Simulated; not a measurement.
Calculated with an electronic-structure code (gas phase, PBE0-D4/def2-TZVP geometries, no zero-point term in ΔE). CCSD(T)/CBS adds triple-zeta CCSD(T) − MP2 to the extrapolated MP2 energy (def2 sets, frozen cores). This one scheme is used for every species. Functionals use def2-TZVPP. B3LYP here is the variant with VWN-RPA as its local correlation; programs differ in this. For Ge outer-core shells are correlated without core-valence functions, which leaves a few kJ/mol of doubt a bond. Scalar relativity is left out up to krypton. Each species was taken in one conformer, which may not be the lowest.

Reaction (hydrogenolysis of a Ge–B bond): `C[BH][GeH2][Cl]` + H₂ → `[Cl][GeH3]` + `BC`

| level | ΔE (kcal/mol) |
| --- | --- |
| PBE0-D4 | -2.9 |
| B3LYP-D4 | -3.7 |
| ωB97X-V | -4.6 |
| MP2/CBS(def2) | -2.5 |

What does CCSD(T)/CBS give? (Estimate.)

Computed: -3.1 kcal/mol. The listed levels differ from it by 0.2, -0.6, -1.5, 0.6 kcal/mol.

Largest T1 diagnostic among the species: 0.011.

In def2-TZVPP, CCSD(T) changes the Hartree–Fock value by +7.8 kcal/mol (the triples alone add +1.3 kcal/mol) and MP2 changes it by +8.4 kcal/mol. The D4 term adds +2.6 kcal/mol with B3LYP and +1.5 kcal/mol with PBE0; it sums over pairs of atoms, weighted by their polarisabilities, and B3LYP, whose exchange is more repulsive, gets the larger term. From PBE to PBE0 (25 % exact exchange), in def2-TZVPP and without D4, ΔE moves by −1.5 kcal/mol.

CCSD(T)/CBS has its own doubt, a few kJ/mol and more with outer-core shells, so smaller differences from it don't rank the levels.

Wall times of runs on species here (2 to 10 atoms): PBE0-D4/def2-TZVPP single point (4 runs), 0.05 to 2.5 s each on 2 to 4 threads; wB97X-V/def2-TZVPP single point (4 runs), 0.15 to 7 s each on 2 to 4 threads; CCSD(T)/def2-TZVPP single point (4 runs), 0.1 s to 1.9 min each on 2 to 4 threads; PBE0-D4/def2-TZVP vibrational analysis (3 runs), 0.15 to 38 s each on 2 threads. The processor was Arm Neoverse V2 (where recorded). Some hosts were shared, and the program was a development build.
